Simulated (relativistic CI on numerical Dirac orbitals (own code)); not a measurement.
**Level scheme of Po LXXIV**

Method of calculation: Dirac-Coulomb-Breit CI, orbitals from a KLI potential per configuration, model QED, unscaled Slater integrals (own radial code, finite nucleus).

CI space (outside the closed core [Ne]): 3s, 3p, 3d, 4s, 4p, 4d, 4f, 5s, 5p, 5d, 5f, 5g, 6s, 6p, 6d, 7s, 7p. Levels of other configurations are missing.

The lowest level is 3s 2S_1/2, with 100 % of that term; Hund's rules for 3s give 2S with J = 1/2, in agreement.

| No. | Configuration | Term | J | E (10³ cm⁻¹) | % | Next component (%) | jj configuration (%) |
| --- | --- | --- | --- | --- | --- | --- | --- |
| 1 | 3s | 2S | 1/2 | 0.0 | 100 |  | 3s (100) |
| 2 | 3p | 2P° | 1/2 | 1583.0 | 100 |  | 3p1/2 (100) |
| 3 | 3p | 2P° | 3/2 | 7123.8 | 100 |  | 3p3/2 (100) |
| 4 | 3d | 2D | 3/2 | 8885.3 | 100 |  | 3d3/2 (100) |
| 5 | 3d | 2D | 5/2 | 10110.9 | 100 |  | 3d5/2 (100) |
| 6 | 4s | 2S | 1/2 | 35837.2 | 100 |  | 4s (100) |
| 7 | 4p | 2P° | 1/2 | 36488.0 | 100 |  | 4p1/2 (100) |
| 8 | 4p | 2P° | 3/2 | 38758.0 | 100 |  | 4p3/2 (100) |
| 9 | 4d | 2D | 3/2 | 39425.7 | 100 |  | 4d3/2 (100) |
| 10 | 4d | 2D | 5/2 | 39955.1 | 100 |  | 4d5/2 (100) |
| 11 | 4f | 2F° | 5/2 | 40296.2 | 100 |  | 4f5/2 (100) |
| 12 | 4f | 2F° | 7/2 | 40530.2 | 100 |  | 4f7/2 (100) |
| 13 | 5s | 2S | 1/2 | 51736.9 | 100 |  | 5s (100) |
| 14 | 5p | 2P° | 1/2 | 52062.3 | 100 |  | 5p1/2 (100) |
| 15 | 5p | 2P° | 3/2 | 53202.7 | 100 |  | 5p3/2 (100) |
| 16 | 5d | 2D | 3/2 | 53529.2 | 100 |  | 5d3/2 (100) |
| 17 | 5d | 2D | 5/2 | 53801.9 | 100 |  | 5d5/2 (100) |
| 18 | 5f | 2F° | 5/2 | 53971.5 | 100 |  | 5f5/2 (100) |
| 19 | 5f | 2F° | 7/2 | 54091.9 | 100 |  | 5f7/2 (100) |
| 20 | 5g | 2G | 7/2 | 54115.1 | 100 |  | 5g7/2 (100) |
| 21 | 5g | 2G | 9/2 | 54186.3 | 100 |  | 5g9/2 (100) |
| 22 | 6s | 2S | 1/2 | 60139.2 | 100 |  | 6s (100) |
| 23 | 6p | 2P° | 1/2 | 60324.1 | 100 |  | 6p1/2 (100) |
| 24 | 6p | 2P° | 3/2 | 60975.2 | 100 |  | 6p3/2 (100) |
| 25 | 6d | 2D | 3/2 | 61159.4 | 100 |  | 6d3/2 (100) |
| 26 | 6d | 2D | 5/2 | 61317.4 | 100 |  | 6d5/2 (100) |
| 27 | 7s | 2S | 1/2 | 65107.8 | 100 |  | 7s (100) |
| 28 | 7p | 2P° | 1/2 | 65222.6 | 100 |  | 7p1/2 (100) |
| 29 | 7p | 2P° | 3/2 | 65628.4 | 100 |  | 7p3/2 (100) |

Energies count from the lowest computed level; ° marks odd parity. Filled j subshells are mostly left out of the jj labels.

The mean weight of the leading LS term, summed over parents, in these 29 levels is 100 %, and that of the leading jj configuration (from the same eigenvectors) 100 %.

At this charge energies of transitions that change n are usually good to better than 1 %, and those within a shell (Δn = 0) to a few per cent.

Run time: the run behind this needed 0.91 s (wall time) on one thread (processor not recorded).
